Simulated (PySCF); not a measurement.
Calculation: M06-2X/def2-TZVP // PBE0-D3(BJ)/def2-SVP in PySCF. Isolated molecules, 0 K electronic values unless said otherwise. Delta-SCF ions had no search for a lower state. 

Reference species: [Al(CH3)3(CH3CN)] (neutral, multiplicity 1).

```
Property                                 Result
--------------------------------------  -------
vertical ionisation energy (Delta-SCF)  8.62 eV
HOMO–LUMO gap                           7.98 eV
```

Changed species: [Al(CH3)3(NH3)] (adduct with NH3; the reference has adduct with CH3CN).

**Question.** What does the change do to the vertical ionisation energy (Delta-SCF) and HOMO–LUMO gap?

**Answer.** the vertical ionisation energy (Delta-SCF) increases by 0.34 eV, to 8.96 eV; the HOMO–LUMO gap rises by 0.41 eV, to 8.39 eV.
